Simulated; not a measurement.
Species: Ra80+. Configuration: [He] 2s2 2p4. Calculated with a radial shooting solver on a logarithmic mesh with Libxc functionals: Dirac Kohn-Sham, PBE, spin-unpolarised, spherical densities, finite nucleus; open shells are shared between the two j in proportion to 2j + 1; Fermi nuclear charge, rms radius 5.7211 fm.

Unscreened Slater integrals over Kohn-Sham orbitals (hartree). Large and small components are both included. Empty in this configuration: 3s1/2.

F0(2p3/2,2p3/2): 15.944
F2(2p3/2,2p3/2): 7.5973
F0(2p3/2,2p1/2): 17.269
G2(2p3/2,2p1/2): 7.2360
F0(2p3/2,2s1/2): 15.514
G1(2p3/2,2s1/2): 8.7608
F0(2p3/2,1s1/2): 21.699
G1(2p3/2,1s1/2): 3.6115
F0(2p3/2,3s1/2): 8.2238
G1(2p3/2,3s1/2): 0.87009
F0(2p1/2,2p1/2): 19.132
F0(2p1/2,2s1/2): 16.768
G1(2p1/2,2s1/2): 8.3279
F0(2p1/2,1s1/2): 26.797
G1(2p1/2,1s1/2): 4.3792
F0(2p1/2,3s1/2): 8.5108
G1(2p1/2,3s1/2): 0.89562
F0(2s1/2,2s1/2): 15.377
F0(2s1/2,1s1/2): 22.519
G0(2s1/2,1s1/2): 2.9402
F0(2s1/2,3s1/2): 8.2027
G0(2s1/2,3s1/2): 0.83204
F0(1s1/2,1s1/2): 65.875
F0(1s1/2,3s1/2): 9.9882
G0(1s1/2,3s1/2): 0.72491
F0(3s1/2,3s1/2): 6.3321

The calculation behind this took 0.06 s (wall time) on one thread (processor not recorded).
